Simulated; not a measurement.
Geometry (Å), basis cc-pVQZ:
```xyz
6

C     -0.57154     0.14376     0.12078
N      0.73490    -0.28739    -0.23341
H     -0.87699     0.12027     1.22000
H     -1.32438    -0.51033    -0.36254
H     -0.90475     1.19114    -0.18596
H      1.39105     0.34810     0.23767
```

Output of a run of the program:

```
Functional definition: HF
integrals: 0.15 GiB planned
224 factors; integrals over basis functions are off by at most 4.5e0 eV
mean field: 0.38 GiB planned
mean field evaluation 1: about -2572.4743 eV, gradient 2.1e1 eV
mean field evaluation 2: about -2573.4449 eV, gradient 9.8e0 eV
mean field evaluation 4: about -2573.6718 eV, gradient 5.9e-1 eV
mean field evaluation 8: about -2573.6737 eV, gradient 1.4e-6 eV
mean field -2573.67374106 eV, -94.5807654851 hartree, gradient 1.4e-6 eV, S^2 0.000000; 0 other end points of the search recorded, 0 dependent functions left out
2 core orbitals not correlated
484 factors; their error is unknown
reference -2573.67374106 eV, -94.5807654851 hartree; 7, 7 occupied and 221, 221 virtual orbitals, 484 factors
second order -12.13703684 eV of doubles, -0.00000000 eV of singles
Total energy: -2585.81077789 eV, -95.0267933620 hartree
```

Question: Write an input that produces this run.

Answer: One answer among several that fit: 
Input:
```yaml
crystal:
  periodic: [false, false, false]
  atoms:
    - {symbol: C, position_ang: [-0.57153523, 0.14375636, 0.12078110]}
    - {symbol: N, position_ang: [0.73489764, -0.28738991, -0.23340796]}
    - {symbol: H, position_ang: [-0.87698954, 0.12027364, 1.22000294]}
    - {symbol: H, position_ang: [-1.32437512, -0.51032725, -0.36254457]}
    - {symbol: H, position_ang: [-0.90475479, 1.19114357, -0.18595523]}
    - {symbol: H, position_ang: [1.39104735, 0.34810127, 0.23766597]}
basis:
  gaussian:
    orbitals: cc-pVQZ
    fitting: {mean_field: def2-universal-jkfit, correlation: cc-pVQZ-RIFIT.json}
total_charge: -1
magnetization: {spin_polarized: false}
correlation: {method: mp2, electrons: outside_noble_gas}
```
A basis named .json is the Basis Set Exchange file of that set.
